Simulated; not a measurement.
Valence configurations of neutral protactinium (all share [Rn]). Calculated with a radial shooting solver on a logarithmic mesh with Libxc functionals: non-relativistic Kohn-Sham, LDA (Slater exchange, Perdew-Wang correlation), spin-polarised, spherical densities, point nucleus; open shells are filled with parallel spins first (spin-orbit coupling, left out, can overturn this in heavy ions); relativity is left out, which matters for an element this heavy. Energies are relative to 5f2 6d1 7s2; eigenvalues in eV for spin up.

[
 {"valence": "5f3 6d1 7s1", "E (eV)": "-3.787", "moment (Bohr magnetons)": "5", "e(5f)": "-4.060", "e(6d)": "-2.251", "e(7p)": "-", "e(7s)": "-2.938"},
 {"valence": "5f3 7s2", "E (eV)": "-3.759", "moment (Bohr magnetons)": "3", "e(5f)": "-5.736", "e(6d)": "-", "e(7p)": "-", "e(7s)": "-3.312"},
 {"valence": "5f2.5 6d0.5 7s2", "E (eV)": "-2.173", "moment (Bohr magnetons)": "3", "e(5f)": "-7.414", "e(6d)": "-3.663", "e(7p)": "-", "e(7s)": "-3.503"},
 {"valence": "5f2 6d1.5 7s1.5", "E (eV)": "-0.410", "moment (Bohr magnetons)": "4", "e(5f)": "-8.182", "e(6d)": "-3.657", "e(7p)": "-", "e(7s)": "-3.469"},
 {"valence": "5f2 6d1 7s2", "E (eV)": "0.000", "moment (Bohr magnetons)": "3", "e(5f)": "-9.126", "e(6d)": "-4.177", "e(7p)": "-", "e(7s)": "-3.668"},
 {"valence": "5f2 6d1 7s1 7p1", "E (eV)": "1.460", "moment (Bohr magnetons)": "5", "e(5f)": "-9.917", "e(6d)": "-4.952", "e(7p)": "-2.157", "e(7s)": "-4.368"},
 {"valence": "5f1.5 6d2 7s1 7p0.5", "E (eV)": "2.763", "moment (Bohr magnetons)": "5", "e(5f)": "-10.268", "e(6d)": "-4.500", "e(7p)": "-1.791", "e(7s)": "-3.941"},
 {"valence": "5f1.5 6d1.5 7s2", "E (eV)": "2.783", "moment (Bohr magnetons)": "3", "e(5f)": "-10.869", "e(6d)": "-4.680", "e(7p)": "-", "e(7s)": "-3.812"},
 {"valence": "5f1.5 6d1 7s2 7p0.5", "E (eV)": "4.450", "moment (Bohr magnetons)": "3", "e(5f)": "-12.312", "e(6d)": "-5.659", "e(7p)": "-2.058", "e(7s)": "-4.400"},
 {"valence": "5f1 6d2 7s2", "E (eV)": "6.195", "moment (Bohr magnetons)": "3", "e(5f)": "-12.640", "e(6d)": "-5.175", "e(7p)": "-", "e(7s)": "-3.940"}
]

NIST lists [Rn] 5f2 6d1 7s2 as the ground configuration; this level of theory puts 5f3 6d1 7s1 lower, by 3.787 eV. The energies are those of spherical high-spin densities, not of single terms. Relativity is left out, which favours d and f over s occupation in heavy atoms.

Timing: 10 timed runs behind this took 0.35 to 0.41 s of wall time each (median 0.36 s), on one thread (processor not recorded).
